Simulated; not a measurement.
fac-Cr(maa)3 (C15H21CrO9). The state is a quartet with charge 0. Geometry PBE-D4/def2-SVP, basis def2-TZVP.

| atom | x (Å) | y (Å) | z (Å) |
| --- | --- | --- | --- |
| C1 | -2.728 | 1.357 | 0.027 |
| C2 | -4.068 | 1.639 | -0.612 |
| C3 | -2.365 | 2.013 | 1.211 |
| C4 | -1.122 | 1.790 | 1.860 |
| C5 | 0.308 | 2.299 | 3.669 |
| C6 | 0.116 | -1.134 | -2.818 |
| C7 | -0.069 | -2.276 | -3.790 |
| C8 | 0.666 | 0.077 | -3.258 |
| C9 | 0.861 | 1.187 | -2.394 |
| C10 | 1.608 | 3.413 | -2.138 |
| C11 | -0.523 | -2.500 | 1.657 |
| C12 | -1.469 | -3.436 | 2.372 |
| C13 | 0.860 | -2.705 | 1.738 |
| C14 | 1.800 | -1.859 | 1.092 |
| C15 | 4.064 | -1.369 | 0.634 |
| Cr16 | -0.267 | -0.190 | -0.093 |
| O17 | -2.006 | 0.494 | -0.603 |
| O18 | -0.930 | 2.508 | 2.987 |
| O19 | -0.197 | 1.005 | 1.493 |
| O20 | -0.272 | -1.389 | -1.615 |
| O21 | 1.407 | 2.275 | -2.979 |
| O22 | 0.582 | 1.256 | -1.160 |
| O23 | -1.103 | -1.550 | 1.004 |
| O24 | 3.094 | -2.196 | 1.279 |
| O25 | 1.550 | -0.844 | 0.376 |
| H26 | -3.912 | 1.983 | -1.655 |
| H27 | -4.648 | 0.696 | -0.672 |
| H28 | -4.654 | 2.395 | -0.059 |
| H29 | -3.052 | 2.732 | 1.674 |
| H30 | 0.273 | 2.947 | 4.564 |
| H31 | 1.171 | 2.577 | 3.029 |
| H32 | 0.429 | 1.237 | 3.967 |
| H33 | 0.461 | -3.173 | -3.409 |
| H34 | -1.145 | -2.542 | -3.840 |
| H35 | 0.296 | -2.036 | -4.805 |
| H36 | 0.965 | 0.197 | -4.306 |
| H37 | 2.051 | 4.192 | -2.785 |
| H38 | 2.294 | 3.176 | -1.299 |
| H39 | 0.649 | 3.770 | -1.709 |
| H40 | -2.106 | -2.853 | 3.069 |
| H41 | -2.153 | -3.899 | 1.631 |
| H42 | -0.942 | -4.230 | 2.931 |
| H43 | 1.257 | -3.546 | 2.320 |
| H44 | 5.048 | -1.804 | 0.886 |
| H45 | 4.004 | -0.322 | 0.996 |
| H46 | 3.918 | -1.361 | -0.466 |

| run | HOMO (eV) | LUMO (eV) |
| --- | --- | --- |
| A | -4.48 | -2.45 |
| B | -5.03 | -2.14 |
| C | -6.22 | -1.32 |
| D | -4.53 | -2.85 |

Single mean-field runs in def2-TZVP are fitted with def2-universal-jkfit.

HOMO and LUMO are taken over both spins.

Question: The runs used LDA (SPW92), PBE, PBE0, r2SCAN. Estimate which is which.

Answer: A PBE (0 % exact exchange); B r2SCAN (0 % exact exchange); C PBE0 (25 % exact exchange); D LDA (SPW92) (0 % exact exchange). Exact exchange lowers occupied and raises empty levels; among semilocal functionals meta-GGAs tend to open the gap a little, and such runs are hard to tell apart. The gap grows from 1.68 eV (LDA (SPW92)) to 4.90 eV (PBE0).

Run times: 4 timed runs behind this (inputs of 46 atoms) took 7.5 to 12 s of wall time each, on one NVIDIA H100 GPU, with 2 threads of AMD EPYC 7R13. Of these: PBE-D4/def2-TZVP single point, 11 s. Launch command: `dft run in.yaml --threads 2 --pin off --events-out ev --progress --plain --max-ram 22528MiB --backend cuda --devices 0, --max-vram 18GiB`. The hosts and some GPUs were shared, and the program was a development build.
